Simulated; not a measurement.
Results at the PBE0-D4/def2-TZVP geometry: LUMO energy (B3LYP/def2-TZVPP) -2.00 eV; HOMO energy (ωB97M-V/def2-TZVPP) -9.68 eV; HOMO–LUMO gap (B3LYP/def2-TZVPP) 5.24 eV.

Task: Which molecule gave them?
A. `[Cl][In]([Cl])[Br]`
B. `[CH3][In]([F])[SeH]`
C. `[SiH3][N]([SiH3])[InH2]`
D. `CC(C)(C)[NH][InH2]`

Result: C. The others give `CC(C)(C)[NH][InH2]`: -1.36, -8.66, 4.82; `[CH3][In]([F])[SeH]`: -1.62, -9.47, 5.47; `[Cl][In]([Cl])[Br]`: -3.22, -11.19, 5.47.

B3LYP here is the variant with VWN-RPA as its local correlation; programs differ in this.

Wall times of runs on species here: PBE0-D4/def2-TZVP vibrational analysis (3 runs), 75 s to 3.5 min each. They ran on 4 threads of Arm Neoverse V1 (where recorded). Some shared hosts; development build.
